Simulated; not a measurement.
All-electron atom: neutral radium in [Rn] 5f1.5 7p0.5 (fractional occupations, a model configuration). Calculated with a radial shooting solver on a logarithmic mesh with Libxc functionals: Dirac Kohn-Sham, PBE, spin-unpolarised, spherical densities, point nucleus; open shells are shared between the two j in proportion to 2j + 1.

Unscreened Slater integrals over Kohn-Sham orbitals (eV). Large and small components are both included.

F0(5f7/2,5f7/2): 2.5005
F2(5f7/2,5f7/2): 0.96700
F4(5f7/2,5f7/2): 0.58801
F6(5f7/2,5f7/2): 0.41950
F0(5f7/2,5f5/2): 2.7658
F2(5f7/2,5f5/2): 1.0053
F4(5f7/2,5f5/2): 0.60141
G2(5f7/2,5f5/2): 1.0008
G4(5f7/2,5f5/2): 0.60032
G6(5f7/2,5f5/2): 0.42609
F0(5f7/2,7p3/2): 2.9524
F2(5f7/2,7p3/2): 1.1471
G2(5f7/2,7p3/2): 0.88629
G4(5f7/2,7p3/2): 0.59270
F0(5f7/2,7p1/2): 3.0885
G4(5f7/2,7p1/2): 0.56286
F0(5f5/2,5f5/2): 3.1436
F2(5f5/2,5f5/2): 1.1190
F4(5f5/2,5f5/2): 0.66388
F0(5f5/2,7p3/2): 3.3072
F2(5f5/2,7p3/2): 1.2540
G2(5f5/2,7p3/2): 0.96312
G4(5f5/2,7p3/2): 0.65108
F0(5f5/2,7p1/2): 3.5085
G2(5f5/2,7p1/2): 0.97123
F0(7p3/2,7p3/2): 3.7974
F2(7p3/2,7p3/2): 2.0741
F0(7p3/2,7p1/2): 4.0074
G2(7p3/2,7p1/2): 2.0973
F0(7p1/2,7p1/2): 4.2755

The calculation behind this needed 0.32 s of wall time on one thread (processor not recorded).
